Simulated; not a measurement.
The multiplicity was assumed; other spin states weren't computed. def2 core potentials replace the inner electrons of Pd.

Species: Pd phthalocyanine (charge 0, multiplicity 1).

Question: Give a relaxed geometry from PBE-D3(BJ)/def2-SVP run with an electronic-structure code.

Answer: the end point of this relaxation.
Cartesian coordinates (Å) in one orientation:
```xyz
57

Pd     0.000     0.000    -0.001
N      1.993     0.000     0.000
N      2.399     2.398     0.000
C      2.789     1.129     0.000
C      2.788    -1.130     0.000
C      4.190     0.708     0.001
C      4.190    -0.710     0.001
C      5.389     1.433     0.003
C      5.389    -1.435     0.002
C      6.590     0.706     0.004
C      6.590    -0.709     0.004
H      5.375     2.533     0.003
H      5.374    -2.535     0.002
H      7.550     1.243     0.005
H      7.550    -1.246     0.005
N      0.000     1.993    -0.001
N     -2.398     2.399    -0.001
C     -1.129     2.789    -0.001
C      1.130     2.788     0.000
C     -0.708     4.190     0.000
C      0.710     4.190     0.000
C     -1.433     5.389     0.000
C      1.435     5.389     0.000
C     -0.706     6.590     0.000
C      0.709     6.590     0.000
H     -2.533     5.375     0.000
H      2.535     5.374     0.000
H     -1.243     7.550     0.000
H      1.246     7.550     0.000
N     -1.993     0.000    -0.002
N     -2.399    -2.398    -0.002
C     -2.789    -1.129    -0.002
C     -2.788     1.130    -0.001
C     -4.190    -0.708    -0.002
C     -4.190     0.710    -0.001
C     -5.389    -1.433    -0.002
C     -5.389     1.435     0.000
C     -6.590    -0.706    -0.001
C     -6.590     0.708     0.000
H     -5.375    -2.533    -0.003
H     -5.374     2.535     0.001
H     -7.550    -1.243    -0.001
H     -7.550     1.246     0.000
N      0.000    -1.993    -0.002
N      2.398    -2.399     0.000
C      1.129    -2.789    -0.001
C     -1.130    -2.788    -0.002
C      0.708    -4.190    -0.001
C     -0.710    -4.190    -0.001
C      1.433    -5.389     0.000
C     -1.435    -5.389    -0.001
C      0.706    -6.590     0.001
C     -0.708    -6.590     0.000
H      2.533    -5.375     0.001
H     -2.535    -5.374    -0.002
H      1.243    -7.550     0.002
H     -1.246    -7.550     0.000
```
